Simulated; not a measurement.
Consider the hydrogenolysis of the Si–Cl bond: `[AlH2][C@@H]1O[Si@H]1Cl` + H₂ → `[AlH2][CH]1O[SiH2]1` + HCl.

Gas-phase electronic energies from the program, PBE0-D4/def2-TZVP geometries. CCSD(T)/CBS is the MP2 limit (def2-TZVPP, def2-QZVPP) plus CCSD(T) − MP2 in def2-TZVPP, frozen cores. This one scheme is used for every species. Functionals use def2-TZVPP. B3LYP here is the variant with VWN-RPA as its local correlation; programs differ in this.

(1) Is it downhill or uphill in electronic energy at CCSD(T)/CBS, and by how much? (Best estimate.)

(2) What do these levels give: r2SCAN-D4, B97M-V, B3LYP-D4, ωB97X-V, ωB97M-V, CCSD(T)/def2-SVP? (Estimate.)

Largest T1 diagnostic among the species: 0.014.

Results:

(1) Computed: Uphill: ΔE = +82.9 kJ/mol.

(2) The program gave: r2SCAN-D4 88.4, B97M-V 84.2, B3LYP-D4 82.5, ωB97X-V 81.5, ωB97M-V 83.9, CCSD(T)/def2-SVP 65.8 kJ/mol.

Leaving LDA and LC-ωPBE aside and taking each functional with its dispersion term where it has one, the values, not all of them listed here, spread over 9.3 kJ/mol, from CAM-B3LYP-D4 to r2SCAN-D4. The D4 term adds +7.2 kJ/mol with B3LYP and +3.9 kJ/mol with PBE0; it sums over pairs of atoms, weighted by their polarisabilities, and B3LYP, whose exchange is more repulsive, gets the larger term. At CCSD(T), def2-SVP lies −17.0 kJ/mol from the extrapolated value and def2-TZVPP −4.5 kJ/mol.

Wall times of runs on species here (2 to 9 atoms): CCSD(T)/def2-QZVPP single point (2 runs), 0.15 to 0.95 s each on 2 threads; PBE0-D4/def2-TZVP vibrational analysis (4 runs), 0.15 s to 2.5 min each on 2 to 4 threads. The processor was Arm Neoverse V1 (where recorded). Some hosts were shared, so the times are rough. The program was a development build.
